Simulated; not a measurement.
A set of 12 reactions (isomerisation), with CCSD(T)/CBS values in kJ/mol:

| reaction | ΔE |
| --- | --- |
| `C=C1CC1=N` → `C=C=CN=C` | -34.6 |
| `C[B](F)[SnH3]` → `B[CH2][SnH2][F]` | 63.2 |
| `B[N]1[CH2][AlH]1` → `[NH2][Al]1[BH][CH2]1` | -9.3 |
| `C=CC=N` → `NC1C=C1` | 144.9 |
| `OC1([SiH3])CC1` → `C1C[SiH2]CO1` | -77.1 |
| `[CH3][AlH][BH]O` → `OB[CH2][AlH2]` | -74.7 |
| `C=CC=N` → `C=C=CN` | 62.2 |
| `C=COC=O` → `CC(=O)C=O` | -20.1 |
| `CB(F)[SiH2]O` → `FBOC[SiH3]` | 27.3 |
| `NB1CCO1` → `CC1OB1N` | 66.3 |
| `F[CH]([SiH3])[AlH][SiH3]` → `C[SiH2][Al]([F])[SiH3]` | -318.6 |
| `BN/C(C)=C\F` → `C/C(BN)=C\F` | -69.2 |

Computed with an electronic-structure code on PBE0-D4/def2-TZVP structures; ΔE is electronic, products minus reactants. CCSD(T)/CBS adds triple-zeta CCSD(T) − MP2 to the extrapolated MP2 energy (def2 sets, frozen cores). Double bonds are as drawn, so ΔE can hold a change between cis and trans. Functionals use def2-TZVPP. B3LYP here is the variant with VWN-RPA as its local correlation; programs differ in this. Elements past krypton have def2 core potentials. For Sn outer-core shells are correlated without core-valence functions, which leaves a few kJ/mol of doubt a bond. Each species was taken in one conformer, which may not be the lowest.

(1) Give the mean, mean absolute and largest difference (level minus CCSD(T)/CBS, kJ/mol) for: r2SCAN-D4, PBE0-D4, B3LYP-D4, ωB97X-V, ωB97M-V, PBE0, HF/def2-TZVPP, SCS-MP2/def2-TZVPP, CCSD/def2-TZVPP, CCSD(T)/def2-TZVPP, HF/def2-QZVPP, MP2/def2-QZVPP, HF/CBS(def2), MP2/CBS(def2). (Estimate.)

The largest T1 diagnostic in the set is 0.015, for `C=COC=O` (customary mark 0.02).

CCSD(T)/CBS is a level of theory with its own doubt, and the functionals carry their triple-zeta basis error, so these figures describe this set and don't rank the functionals.

Answers

(1) Computed: 
```json
{"level": "r2SCAN-D4", "mean": "-0.1", "mean absolute": "5.4", "largest": "-13.5"}
{"level": "PBE0-D4", "mean": "1.2", "mean absolute": "6.3", "largest": "16.8"}
{"level": "B3LYP-D4", "mean": "1.7", "mean absolute": "7.0", "largest": "13.3"}
{"level": "ωB97X-V", "mean": "2.8", "mean absolute": "6.6", "largest": "17.4"}
{"level": "ωB97M-V", "mean": "1.2", "mean absolute": "5.3", "largest": "15.7"}
{"level": "PBE0", "mean": "0.9", "mean absolute": "6.5", "largest": "17.3"}
{"level": "HF/def2-TZVPP", "mean": "4.5", "mean absolute": "10.6", "largest": "41.2"}
{"level": "SCS-MP2/def2-TZVPP", "mean": "1.0", "mean absolute": "4.1", "largest": "14.9"}
{"level": "CCSD/def2-TZVPP", "mean": "2.1", "mean absolute": "3.6", "largest": "13.1"}
{"level": "CCSD(T)/def2-TZVPP", "mean": "1.7", "mean absolute": "2.9", "largest": "11.4"}
{"level": "HF/def2-QZVPP", "mean": "4.0", "mean absolute": "10.2", "largest": "41.6"}
{"level": "MP2/def2-QZVPP", "mean": "-1.7", "mean absolute": "4.9", "largest": "-12.6"}
{"level": "HF/CBS(def2)", "mean": "3.9", "mean absolute": "10.1", "largest": "41.6"}
{"level": "MP2/CBS(def2)", "mean": "-2.3", "mean absolute": "5.6", "largest": "-14.9"}
```

Wall times of runs on species here (9 to 13 atoms): PBE0-D4/def2-TZVPP single point (23 runs), 1.1 to 4.5 s each; r2SCAN-D4/def2-TZVPP single point (23 runs), 1.6 to 7 s each; B97M-V/def2-TZVPP single point (13 runs), 5.5 to 13 s each; wB97M-V/def2-TZVPP single point (23 runs), 3.8 to 17 s each; PBE0-D4/def2-TZVP relaxation (23 runs), 9 s to 4.4 min each; CCSD(T)/def2-TZVPP single point (23 runs), 27 s to 6 min each. They ran on 2 to 4 threads of various Arm Neoverse and Intel Xeon processors (where recorded). Some hosts were shared, so the times are rough. The program was a development build.
